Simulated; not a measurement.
**Molecular dynamics of Cl$_{4}$GeH$_{2}$O**

input.yaml

```yaml
crystal:
  periodic: [false, false, false]
  atoms:
    - { symbol: Ge, position_ang: [-0.364902, 0.078162, -0.218246] }
    - { symbol: Cl, position_ang: [-0.16705, 1.003572, 2.310135] }
    - { symbol: Cl, position_ang: [1.605131, -0.800526, 0.057277] }
    - { symbol: Cl, position_ang: [-0.529021, 2.102092, -0.962938] }
    - { symbol: Cl, position_ang: [-1.126093, -1.148248, -1.893812] }
    - { symbol: O, position_ang: [-1.843541, -0.46155, 0.9106] }
    - { symbol: H, position_ang: [-2.104759, -1.405991, 0.820183] }
    - { symbol: H, position_ang: [-1.346965, 0.002791, 1.885601] }
basis:
  gaussian: { orbitals: def2-SVP }
hamiltonian:
  xc: blyp
  dispersion: d4
md:
  timestep: 0.5
  n_steps: 200
  ensemble: nve
  temperature: 100.0
  initial_velocities: maxwell_boltzmann
  seed: 6436
```

Command:

```bash
$ dft run input.yaml --threads 4 --pin off --max-ram 5120MiB --backend cpu --events-out ev --progress --plain --runs-dir out
```

It starts at the highest image of a converged band, a first-order saddle point between two minima.

Output, in part (step lines, the closing report, with atoms numbered from 0):

```
md step     0: t =     0.00 fs  T =   100.0 K  F+E_penalty+E_count = -108668.79813830 eV  E_kin = 0.077556 eV  conserved = -108668.72058230 eV  (27 SCF iters)
md step     1: t =     0.50 fs  T =    99.5 K  F+E_penalty+E_count = -108668.79773367 eV  E_kin = 0.077153 eV  conserved = -108668.72058029 eV  (29 SCF iters)
md step     2: t =     1.00 fs  T =    97.9 K  F+E_penalty+E_count = -108668.79648622 eV  E_kin = 0.075913 eV  conserved = -108668.72057313 eV  (29 SCF iters)
md step     3: t =     1.50 fs  T =    95.4 K  F+E_penalty+E_count = -108668.79451233 eV  E_kin = 0.073950 eV  conserved = -108668.72056240 eV  (29 SCF iters)
md step     4: t =     2.00 fs  T =    92.1 K  F+E_penalty+E_count = -108668.79198577 eV  E_kin = 0.071436 eV  conserved = -108668.72054994 eV  (28 SCF iters)
md step     5: t =     2.50 fs  T =    88.4 K  F+E_penalty+E_count = -108668.78910760 eV  E_kin = 0.068570 eV  conserved = -108668.72053731 eV  (29 SCF iters)
md step     6: t =     3.00 fs  T =    84.5 K  F+E_penalty+E_count = -108668.78607906 eV  E_kin = 0.065553 eV  conserved = -108668.72052597 eV  (29 SCF iters)
md step     7: t =     3.50 fs  T =    80.7 K  F+E_penalty+E_count = -108668.78308194 eV  E_kin = 0.062566 eV  conserved = -108668.72051629 eV  (30 SCF iters)
[... lines left out ...]
Total energy: -108669.34695800 eV, -3993.5248419775 hartree
Atom 0 at    -0.466223    -0.086327    -0.391133 Å, force     0.275062    -0.662206     0.335143 eV/Å
Atom 1 at    -0.090893     1.368864     2.731300 Å, force    -0.301013    -0.084749     0.016026 eV/Å
Atom 2 at     1.560950    -0.690818     0.087856 Å, force    -0.227127    -0.083794    -0.010917 eV/Å
Atom 3 at    -0.416412     2.001931    -0.824902 Å, force    -0.203951     0.459966    -0.076436 eV/Å
Atom 4 at    -1.172073    -1.149896    -2.147829 Å, force    -0.070786    -0.054309    -0.112139 eV/Å
Atom 5 at    -1.596884    -0.614280     0.947240 Å, force     0.366170     0.367567    -0.402277 eV/Å
Atom 6 at    -2.425883    -0.916479     0.521413 Å, force    -0.119060    -0.043978     0.049961 eV/Å
Atom 7 at    -1.108049     0.664806     2.251608 Å, force     0.280705     0.101503     0.200640 eV/Å
Dipole moment:    -0.462012    -0.190353    -0.225351 e Å
```

The steps, from the saved trajectory:

| time (fs) | T (K) | potential energy less start (eV) | conserved less start (meV/atom) |
| --- | --- | --- | --- |
| 0 | 100 | 0.000 | 0.00 |
| 3 | 85 | 0.012 | 0.01 |
| 6 | 68 | 0.025 | 0.01 |
| 9 | 70 | 0.023 | 0.00 |
| 12 | 60 | 0.031 | 0.01 |
| 15 | 42 | 0.045 | 0.01 |
| 18 | 45 | 0.043 | 0.01 |
| 21 | 56 | 0.034 | 0.00 |
| 24 | 56 | 0.034 | 0.01 |
| 27 | 55 | 0.035 | 0.01 |
| 30 | 77 | 0.018 | 0.01 |
| 33 | 115 | -0.012 | 0.00 |
| 36 | 139 | -0.030 | 0.01 |
| 39 | 160 | -0.047 | 0.01 |
| 42 | 201 | -0.078 | 0.00 |
| 45 | 226 | -0.098 | 0.01 |
| 48 | 271 | -0.133 | 0.00 |
| 51 | 298 | -0.154 | 0.00 |
| 54 | 320 | -0.171 | 0.01 |
| 57 | 339 | -0.185 | 0.00 |
| 60 | 353 | -0.196 | 0.01 |
| 63 | 387 | -0.223 | 0.00 |
| 66 | 414 | -0.244 | 0.01 |
| 69 | 468 | -0.285 | -0.01 |
| 72 | 497 | -0.308 | 0.01 |
| 75 | 546 | -0.346 | -0.01 |
| 78 | 569 | -0.363 | 0.01 |
| 81 | 616 | -0.400 | -0.01 |
| 84 | 636 | -0.415 | 0.01 |
| 87 | 677 | -0.448 | -0.01 |
| 90 | 690 | -0.457 | 0.02 |
| 93 | 736 | -0.493 | -0.01 |
| 96 | 758 | -0.510 | 0.01 |
| 99 | 801 | -0.544 | -0.01 |

The run went to its last step. The conserved energy stayed within 0.016 meV per atom of its start (net change -0.0044 meV per atom), so the integration is sound. The kinetic energy rose, since the run started high on the potential surface and went downhill. It ends in pieces (Cl3GeHO + ClH), so much of that is their flight and rotation, not heat. A run of 0.1 ps of so small a system gives no equilibrium averages. The orbitals stay closed-shell, which can raise the energy where a bond breaks towards radicals; this wasn't checked here.

Between its relaxed ends the band would form Ge1–O6, Cl2–H8 and break Ge1–Cl2, O6–H8. These pairs go: Ge1–O6 1.94 → 1.83 Å, Cl2–H8 1.60 → 1.33 Å, Ge1–Cl2 2.70 → 3.47 Å, O6–H8 1.19 → 1.89 Å. In the last frame they stand as after the step (other bonds may differ from the relaxed reactants and products). It ends as Cl3GeHO + ClH. Pairs count as bonded within 1.25 times the sum of covalent radii (0.12 Å more for H–H).

Last frame:

```xyz
8
Properties=species:S:1:pos:R:3
Ge -0.466 -0.086 -0.391
Cl -0.091 1.369 2.731
Cl 1.561 -0.691 0.088
Cl -0.416 2.002 -0.825
Cl -1.172 -1.150 -2.148
O -1.597 -0.614 0.947
H -2.426 -0.916 0.521
H -1.108 0.665 2.252
```

Time of the run: 6 min on 4 threads of Arm Neoverse V1 (shared host), peak memory 0.21 GiB.
